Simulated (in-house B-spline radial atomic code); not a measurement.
Successive ionisation energies of thorium; each step leads to the configuration of the next row (after the last: [Ar] 3d10 4s2). Dirac energy differences include first-order Breit, QED and recoil terms. NIST's values go from ground level to ground level; the uncertainty of those that are theory runs from under 0.1 % in few-electron ions to several per cent in heavy many-electron ones. Computed with a B-spline radial code for spherical atoms: Dirac-Hartree-Fock, jj configuration that fills j = l - 1/2 first, finite nuclei.

A number in brackets counts the electrons of a j subshell.

```
  ion                    configuration  ionisation energy (eV)  tabulated value (eV)    tabulated kind  computed minus tabulated (eV)  highest orbital  largest mean radius (bohr)
Th43+               [Kr] 4d10 4f5/2(1)                  2038.3                  2060  tabulated theory                            -22            4f5/2                     0.33714
Th44+                        [Kr] 4d10                  2389.5                  2390  tabulated theory                              0            4d5/2                     0.33535
Th45+           [Kr] 4d3/2(4) 4d5/2(5)                  2457.8                  2455  tabulated theory                              3            4d5/2                      0.3339
Th46+           [Kr] 4d3/2(4) 4d5/2(4)                  2526.7                  2524  tabulated theory                              3            4d5/2                     0.33246
Th47+           [Kr] 4d3/2(4) 4d5/2(3)                  2596.2                  2598  tabulated theory                             -2            4d5/2                     0.33103
Th48+           [Kr] 4d3/2(4) 4d5/2(2)                  2666.3                  2669  tabulated theory                             -3            4d5/2                     0.32961
Th49+           [Kr] 4d3/2(4) 4d5/2(1)                  2737.0                  2737  tabulated theory                              0            4d5/2                     0.32821
Th50+                    [Kr] 4d3/2(4)                       ?                     ?  tabulated theory                              ?                ?                           ?
Th51+                    [Kr] 4d3/2(3)                       ?                     ?  tabulated theory                              ?                ?                           ?
Th52+                    [Kr] 4d3/2(2)                  3010.7                  3013  tabulated theory                             -2            4d3/2                      0.3238
Th53+                    [Kr] 4d3/2(1)                       ?                     ?  tabulated theory                              ?                ?                           ?
Th54+                [Ar] 3d10 4s2 4p6                  3375.0                  3375  tabulated theory                              0            4p3/2                     0.32084
Th55+  [Ar] 3d10 4s2 4p1/2(2) 4p3/2(3)                  3447.3                  3445  tabulated theory                              2            4p3/2                      0.3193
Th56+  [Ar] 3d10 4s2 4p1/2(2) 4p3/2(2)                  3520.1                  3522  tabulated theory                             -2            4p3/2                     0.31794
Th57+  [Ar] 3d10 4s2 4p1/2(2) 4p3/2(1)                  3593.3                  3593  tabulated theory                              0            4p3/2                     0.31659
Th58+           [Ar] 3d10 4s2 4p1/2(2)                  3942.2                  3943  tabulated theory                             -1            4p1/2                     0.29723
Th59+           [Ar] 3d10 4s2 4p1/2(1)                  4025.0                  4025  tabulated theory                              0            4p1/2                     0.29621
```

Q: Fill in the row of Th50+.

A: ionisation energy (eV): 2863.8; tabulated value (eV): 2864; computed minus tabulated (eV): 0; highest orbital: 4d3/2; largest mean radius (bohr): 0.32681.

Q: Fill in the row of Th51+.

A: ionisation energy (eV): 2936.9; tabulated value (eV): 2935; computed minus tabulated (eV): 2; highest orbital: 4d3/2; largest mean radius (bohr): 0.3253.

Q: Fill in the row of Th53+.

A: ionisation energy (eV): 3085.1; tabulated value (eV): 3086; computed minus tabulated (eV): -1; highest orbital: 4d3/2; largest mean radius (bohr): 0.32231.

Run times: 18 timed runs behind this took 0.32 to 0.98 s of wall time each (median 0.53 s), on one thread (processor not recorded).
